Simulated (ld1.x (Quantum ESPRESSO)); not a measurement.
# Transferability test, ultrasoft potential for astatine (At)

* Element: At
* Generator: ld1.x (Quantum ESPRESSO) 7.5
* Type: ultrasoft
* Functional: PBE
* Relativity: scalar-relativistic
* Frozen core: [Xe] 4f14 5d10
* Valence charge: 7
* Reference configuration: 6s2 6p5
* Partial waves: 6s (bound): rcut 1.40, rcutus 1.90 bohr; 6s channel at 2.8 Ry: rcut 1.40, rcutus 1.90 bohr; 6p (bound): rcut 1.75, rcutus 2.20 bohr; 6p channel at 0.1 Ry: rcut 1.75, rcutus 2.20 bohr
* Local potential: all-electron potential smoothed inside 1.55 bohr (lloc = -1)
* Core correction: none
* Augmentation charge: built from norm-conserving waves at rcut, not smoothed further

Energies are relative to the spin-unpolarised reference configuration 6s2 6p5; without spin polarisation the order of configurations can differ from experiment.

```tsv
valence configuration	charge	ΔE all-electron (eV)	error AE − PS (meV)
6s2 6p4	+1	10.484	-8.8
6s2 6p3	+2	29.187	-36
6s2 6p2	+3	56.813	-87
6s1 6p6	0	12.865	+31
6s2 6p1	+4	93.928	-139
6s1 6p5	+1	24.023	+9.8
6s2 6p5.3	-0.3	-1.676	+0.6
```

Note: ghost states, extra bound levels that the all-electron valence spectrum of the same l lacks: s at -108.5 eV, d at -26.8 eV. A true bound ghost makes a file unfit for plane-wave use.

The calculation behind this needed 1.4 s on one thread (processor not recorded).
